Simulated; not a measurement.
One start relaxed at several levels (unnamed code in def2-TZVP; the program runs unrestricted): CoCl2, multiplicity 6.

```xyz
3

Co     0.0123    -0.0017    -0.0131
Cl     1.3710     0.3629    -1.3150
Cl    -1.3833    -0.3612     1.3282
```
Charge 0, spin multiplicity 6.

Bonds are judged by distance (1.2 times the sum of covalent radii, 1.32 for bridging hydrogen, 1.5 where pieces are held stiffly; atoms across a flat four-ring of two O, N, S or halogen bridges, and doubly bridged s-block atoms, are not joined).

The multiplicity alone is fixed; the levels may sit in different spatial states.

```csv
level,first stationary point,lowering from it (kcal/mol),final structure,point group,Cl–Co bonds (Å),lowest mode (cm⁻¹),"rough cost (core-s, shared machine)"
PBE,minimum,0.0,"same bonds, bent, 103°",C2v,2.157,138,300
r2SCAN,minimum,0.0,"same bonds, bent, 103°",C2v,2.139,142,600
B3LYP (VWN5),minimum,0.0,"same bonds, bent, 103°",C2v,2.158,130,400
PBE0,minimum,0.0,"same bonds, bent, 102°",C2v,2.133,131,500
```

PBE: At this level the state lies 77.4 kcal/mol above the end found at multiplicity 4.
PBE: At the end point <S²> = 8.75.
r2SCAN: At this level the state lies 78.8 kcal/mol above the end found at multiplicity 4.
r2SCAN, B3LYP (VWN5), PBE0: At the end point <S²> = 8.76.
B3LYP (VWN5): At this level the state lies 89.2 kcal/mol above the end found at multiplicity 4.
PBE0: At this level the state lies 89.9 kcal/mol above the end found at multiplicity 4.
